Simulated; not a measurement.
No I, configuration [Rn] 5f14 7s2. Calculated with a radial shooting solver on a logarithmic mesh with Libxc functionals: scalar-relativistic Kohn-Sham, PBE, spin-polarised, spherical densities, finite nucleus; Fermi nuclear charge, rms radius 5.9 fm (estimated from 0.836 A^(1/3) + 0.57 fm).

Normalised radial functions P(r) = r R(r), r in bohr:

```
   r/bohr * 6s, o 6p (the largest magnitude, 1.1, reaches the edge; | marks zero, & curves that meet)
 0.001296                             o  *
 0.001521                             o  *
 0.001785                             o  *
 0.002095                             o  *
 0.002458                             o  *
 0.002885                             o   *
 0.003386                             |o  *
 0.003973                             |o  *
   0.0047                             |o  *
 0.005515                             |o  *
 0.006472                             |o *
 0.007595                             | o*
 0.008913                             | &
  0.01046                             |*o
  0.01227                             *  o
   0.0144                            *|  o
   0.0169                           * |   o
     0.02                         *   |   o
  0.02347                        *    |   o
  0.02754                        *    |   o
  0.03232                        *    |   o
  0.03792                        *    |  o
   0.0445                          *  | o
  0.05222                             &
  0.06129                           o |  *
  0.07192                         o   |     *
  0.08508                       o     |      *
  0.09984                       o     |      *
   0.1172                         o   |    *
   0.1375                            o*
   0.1613                        *    | o
   0.1893                   *         |     o
   0.2222                   *         |       o
   0.2607                       *     |      o
    0.306                             |* o
    0.362                          o  |         *
   0.4248                    o        |              *
   0.4985                 o           |             *
    0.585                   o         |     *
   0.6865                       * o   |
   0.8056            *                |    o
   0.9453    *                        |             o
    1.109  *                          |                   o
    1.302     *                       |                      o
     1.54          *                  |                     o
    1.807                 *           |                  o
    2.121                      *      |             o
    2.489                         *   |        o
    2.921                           * |     o
    3.427                            *|  o
    4.022                             *o
     4.72                             *o
    5.539                             &
    6.552                             &
    7.689                             &
    9.023                             &
    10.59                             &
    12.43                             &
```

6s: eigenvalue -63.649 eV, 5 radial nodes at r = 0.0126, 0.0533, 0.138, 0.300, 0.637 bohr, <r> = 1.21 bohr, 90 % of the charge inside 1.72 bohr. 6p: eigenvalue -25.642 eV, 4 radial nodes at r = 0.0517, 0.147, 0.332, 0.735 bohr, <r> = 1.57 bohr, 90 % of the charge inside 2.29 bohr.

Time and hardware: the run behind this needed 2 s (wall time) on one thread (processor not recorded).
